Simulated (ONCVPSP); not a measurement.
Building the ONCV potential for Md (BLYP, scalar-relativistic).

```
Element                 : mendelevium (Md)
Generator               : ONCVPSP 4.0.1
Type                    : optimised norm-conserving Vanderbilt (ONCV)
Functional              : BLYP
Relativity              : scalar-relativistic
Frozen core             : [Xe] 4f14 5d10
Valence charge          : 23
Reference configuration : 5f13 6s2 6p6 7s1 (charge +1)
Partial waves           : 6s+7s: rc 2.25 bohr, ncon 4, nbas 8, qcut 6.8 1/bohr, 2 projectors; 6p: rc 1.75 bohr, ncon 4, nbas 9, qcut 5.5 1/bohr, 1 projector; d scattering state at 0.24 Ha: rc 2.25 bohr, ncon 4, nbas 7, qcut 4.3 1/bohr, 2 projectors, debl 3.7 Ha; 5f: rc 1.35 bohr, ncon 3, nbas 8, qcut 10.3 1/bohr, 2 projectors, debl 3.3 Ha
Local potential         : polynomial inside 0.85 bohr (lpopt 5, dvloc0 0 Ha)
Core correction         : Teter function, fcfact 5.25, rcfact 1.46
```

In the d channel the program set the typed energies aside and used 0.050, 3.750 Ha.

Poles of the logarithmic derivatives, all-electron (AE) and pseudo (PS). Narrow ghost or core levels that the grid stepped over were put in at their known energies. s: poles at -2.4, 2.7 (AE) and -2.4, 2.6, 4.8 (PS) Ha. p: poles at 0.4 (AE) and 0.3 (PS) Ha. d: poles at 1.0 (AE) and -0.1, 1.0 (PS) Ha. f: poles at 0.7 (AE) and 0.7 (PS) Ha. Test radii: s 2.28, p 1.77, d 2.28, f 1.37 bohr.

* Cutoffs needed: 50 Ha and 119 Ha (the cutoffs (Ha) at which the residual kinetic energy of the hardest occupied pseudo-wave falls to 1 and 0.1 mHa per electron)
* Ghost test: ghosts flagged at negative energy: s at -561.3 eV, p at -343.3 eV, d at -1.61 eV (the flag in d may be a real empty level of the ion); GHOST(+) flagged for s at 117.7 eV; a true bound ghost makes a file unfit for plane-wave use
* Configuration tests: 1 of 4 tests not solved or not reliable
* rms error of d²Exc/dni dnj: 3.88 mHa without and 1.72 mHa with the model core

Time and hardware: the ONCVPSP run behind this took 7.4 s (wall time) on one thread (processor not recorded).
